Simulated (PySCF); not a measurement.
## Radial density of Cm⁸²⁺ (curium, charge +82)

MN15, [Ne] 3s2 3p2, high-spin 3P determinant. Computed with PySCF 2.14 in an uncontracted even-tempered set (16 s from 30 bohr⁻², ratio 2.5; 10 p from 39 bohr⁻², ratio 2.5; 4 d from 150 bohr⁻², ratio 2.7; 4 f from 220 bohr⁻², ratio 2.7), with no relativity, point nucleus.

```json
{"r (bohr)": "0.000242", "4πr²ρ (e/bohr)": "0.4545", "4πr²(ρα − ρβ)": "-0.0001"}
{"r (bohr)": "0.000408", "4πr²ρ (e/bohr)": "1.245", "4πr²(ρα − ρβ)": "-0.0002"}
{"r (bohr)": "0.000686", "4πr²ρ (e/bohr)": "3.336", "4πr²(ρα − ρβ)": "-0.0005"}
{"r (bohr)": "0.00115", "4πr²ρ (e/bohr)": "8.617", "4πr²(ρα − ρβ)": "-0.0011"}
{"r (bohr)": "0.00194", "4πr²ρ (e/bohr)": "20.92", "4πr²(ρα − ρβ)": "-0.0009"}
{"r (bohr)": "0.00326", "4πr²ρ (e/bohr)": "45.79", "4πr²(ρα − ρβ)": "0.0101"}
{"r (bohr)": "0.00549", "4πr²ρ (e/bohr)": "84.44", "4πr²(ρα − ρβ)": "0.0939"}
{"r (bohr)": "0.00923", "4πr²ρ (e/bohr)": "118.4", "4πr²(ρα − ρβ)": "0.5517"}
{"r (bohr)": "0.0155", "4πr²ρ (e/bohr)": "115.8", "4πr²(ρα − ρβ)": "2.3461"}
{"r (bohr)": "0.0261", "4πr²ρ (e/bohr)": "112.0", "4πr²(ρα − ρβ)": "5.9698"}
{"r (bohr)": "0.0439", "4πr²ρ (e/bohr)": "148.9", "4πr²(ρα − ρβ)": "4.7471"}
{"r (bohr)": "0.0739", "4πr²ρ (e/bohr)": "82.44", "4πr²(ρα − ρβ)": "0.9236"}
{"r (bohr)": "0.124", "4πr²ρ (e/bohr)": "40.43", "4πr²(ρα − ρβ)": "17.3857"}
{"r (bohr)": "0.209", "4πr²ρ (e/bohr)": "12.84", "4πr²(ρα − ρβ)": "5.6843"}
{"r (bohr)": "0.352", "4πr²ρ (e/bohr)": "0.1723", "4πr²(ρα − ρβ)": "0.0576"}
```

A non-relativistic calculation at this Z misses sizeable relativistic shifts. Spin-orbit coupling is strong in this species (close to jj coupling), so the high-spin LS determinant is a model state, not a physical level.
